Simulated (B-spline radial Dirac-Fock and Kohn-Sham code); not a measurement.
Form factor and incoherent scattering function of Cm⁸⁷⁺

System: curium as Cm⁸⁷⁺, configuration [He] 2s2 2p5.

These are calculated numbers from a radial finite-basis atomic code; the model is relativistic Hartree-Fock (Dirac-Fock) wave functions, averaged over the configuration. f₀ is the Fourier transform of the spherical electron density, S the Waller-Hartree incoherent function, and s = sin θ/λ. The electron scattering factor follows from the Mott-Bethe formula f_e = 0.023934 Å⁻¹·(Z − f₀)/s².

```tsv
s (Å⁻¹)	f₀	S	f_e (Å)
0	9.000	0.000	–
0.06	8.999	0.001	578.409
0.08	8.999	0.001	325.357
0.1	8.998	0.002	208.230
0.12	8.998	0.003	144.605
0.15	8.996	0.004	92.549
0.18	8.995	0.006	64.271
0.23	8.992	0.010	39.366
0.29	8.987	0.017	24.763
0.36	8.979	0.026	16.071
0.44	8.969	0.038	10.759
0.55	8.952	0.059	6.887
0.69	8.925	0.093	4.377
0.86	8.883	0.144	2.819
1.07	8.820	0.221	1.822
1.33	8.724	0.338	1.181
1.66	8.576	0.518	0.759
2.07	8.353	0.785	0.490
2.58	8.024	1.172	0.316
3.21	7.554	1.712	0.205
4	6.898	2.438	0.133
4.98	6.044	3.340	0.087
6.21	5.008	4.373	0.056
```

f₀ starts at the number of electrons, 9. The sum of ⟨r²⟩ over the electrons is 0.02162 bohr². For an ion f_e diverges as s goes to zero, because of the net charge.
